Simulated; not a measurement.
`[CH3][In]([F])[Cl]` + H₂ → `[F][InH][Cl]` + CH₄ at 600 K and 1 bar (hydrogenolysis of the In–C bond).

Isolated molecules relaxed with PBE0-D4/def2-TZVP; ΔE leaves out vibrations. CCSD(T)/CBS is the MP2 limit (def2-TZVPP, def2-QZVPP) plus CCSD(T) − MP2 in def2-TZVPP, frozen cores. This one scheme is used for every species. def2 core potentials past Kr. For In outer-core shells are correlated without core-valence functions, which leaves a few kJ/mol of doubt a bond.

| species | CCSD(T)/CBS energy (Eh) | H − E (kJ/mol) | S (J/(mol·K)) |
| --- | --- | --- | --- |
| `[CH3][In]([F])[Cl]` | -789.33016 | 152.3 | 437.8 |
| H₂ | -1.17544 | 43.9 | 150.8 |
| `[F][InH][Cl]` | -750.05448 | 58.6 | 356.7 |
| CH₄ | -40.46206 | 140.4 | 215.7 |

H − E and S are ideal-gas, rigid-rotor, harmonic terms from PBE0-D4/def2-TZVP, for one conformer and one mirror image of each species. The MP2-based limit puts H₂ 0.8 mEh under its directly extrapolated value; such offsets cancel only in part. 1 Eh = 2625.50 kJ/mol, R = 8.31446 J/(mol·K).

By hand: ΔE, ΔH, ΔS and ΔG.

ΔE = (-750.05448) + (-40.46206) − (-789.33016) − (-1.17544) = -0.01094 Eh = -28.7 kJ/mol. Δ(H − E) = 58.6 + 140.4 − 152.3 − 43.9 = 2.8, so ΔH = -25.9 kJ/mol. ΔS = 356.7 + 215.7 − 437.8 − 150.8 = -16.2 J/(mol·K). ΔG = -25.9 − 600 × (-16.2)/1000 = -16.2 kJ/mol.

By hand: the equilibrium constant, and the temperature at which ΔG would vanish if ΔH and ΔS stayed fixed.

log₁₀ K = −ΔG/(RT ln 10) = 1.4. ΔG = 0 at ΔH/ΔS = 1599 K, though so small a ΔS makes that figure unsure.

TΔS isn't small against ΔH here. A doubt of 5 kJ/mol in ΔE shifts log₁₀ K by 0.4 here. Other conformers and mirror images would add mixing entropy, several J/(mol·K) or more a flexible species. Modes under 60 cm⁻¹, often nearly free rotors, make the harmonic entropy too high. These are equilibria of isolated gas molecules and say nothing of rates. Largest T1 diagnostic: 0.015 (customary marks: 0.02 for closed shells, 0.045 for open ones).

Wall times of runs on species here (2 to 7 atoms): PBE0-D4/def2-TZVPP single point (4 runs), 0.05 to 2.3 s each on 2 to 4 threads; CCSD(T)/def2-QZVPP single point (2 runs), 0.15 to 4.8 s each on 2 threads; PBE0-D4/def2-TZVP relaxation (4 runs), 0.15 to 21 s each on 2 to 4 threads; CCSD(T)/def2-TZVPP single point (4 runs), 0.1 to 60 s each on 2 to 4 threads; MP2/def2-QZVPP single point (2 runs), 3.3 to 11 s each on 2 to 4 threads; PBE0-D4/def2-TZVP vibrational analysis (4 runs), 0.15 to 81 s each on 2 to 4 threads. The processor wasn't recorded. The program was a development build.
